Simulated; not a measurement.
Ligand exchange: BH(CH3)F + C3H8Sn → BH2(CH3) + C3H7FSn

Gas-phase species: BH(CH3)F, singlet; C3H8Sn `C=[CH][SnH2][CH3]`, singlet; BH2(CH3), singlet; C3H7FSn `C=[CH][SnH]([CH3])[F]`, singlet. The partners trade F for H: B–F and Sn–H bonds give way to B–H and Sn–F.

Shapes, held fixed at every level: PBE0-D4/def2-TZVP. Flexible molecules stand in one conformer, not always the lowest. Programs: an electronic-structure code. The zero-point and thermal change to 298 K, harmonic and unscaled (PBE0-D4/def2-TZVP), is +0.9 kJ/mol.

```json
{"level": "HF/def2-SVP", "kind": "Hartree–Fock", "ΔH(298 K) (kJ/mol)": "+100.8", "less CCSD(T)/def2-TZVPP": "+7.2"}
{"level": "PBE-D4/def2-TZVPP", "kind": "GGA", "ΔH(298 K) (kJ/mol)": "+87.7", "less CCSD(T)/def2-TZVPP": "-5.9"}
{"level": "B3LYP-D4/def2-TZVPP", "kind": "global hybrid", "ΔH(298 K) (kJ/mol)": "+85.4", "less CCSD(T)/def2-TZVPP": "-8.2"}
{"level": "r2SCAN0-D4/def2-TZVPP", "kind": "global hybrid", "ΔH(298 K) (kJ/mol)": "+91.4", "less CCSD(T)/def2-TZVPP": "-2.2"}
{"level": "wB97X-V/def2-TZVPP", "kind": "range-separated hybrid", "ΔH(298 K) (kJ/mol)": "+83.6", "less CCSD(T)/def2-TZVPP": "-10.0"}
{"level": "MP2/def2-SVP", "kind": "perturbation theory", "ΔH(298 K) (kJ/mol)": "+105.1", "less CCSD(T)/def2-TZVPP": "+11.5"}
{"level": "CCSD(T)/def2-SVP", "kind": "coupled cluster or CI", "ΔH(298 K) (kJ/mol)": "+108.8", "less CCSD(T)/def2-TZVPP": "+15.2"}
{"level": "CCSD(T)/def2-TZVPP", "kind": "coupled cluster or CI", "ΔH(298 K) (kJ/mol)": "+93.6", "less CCSD(T)/def2-TZVPP": "0.0"}
```

The highest level, CCSD(T)/def2-TZVPP, gives ΔH(298 K) = +93.6 kJ/mol; the levels span +83.6 to +108.8. The column of differences is taken from that level and isn't an error. No measured value is set beside it here. For atoms past krypton def2 sets carry core potentials with scalar relativity. Outer-core shells of Sn are correlated, in sets that cover them unevenly.

Cost: 28 timed runs behind this (inputs of 7 to 12 atoms) took 0.81 s to 1.9 min of wall time each (median 3.1 s), on 2 to 4 threads of various AMD EPYC and Intel Xeon processors (where recorded). Of these: PBE-D4/def2-TZVPP single point (4 runs), 1.1 to 2.7 s each; B3LYP-D4/def2-TZVPP single point (4 runs), 2 to 3.3 s each; wB97X-V/def2-TZVPP single point (4 runs), 2.8 to 4.7 s each; PBE0-D4/def2-TZVP vibrational analysis (4 runs), 38 s to 1.9 min each. The times give a sense of scale, and aren't a controlled comparison. Some hosts were shared, so the times are rough. The program was a development build.
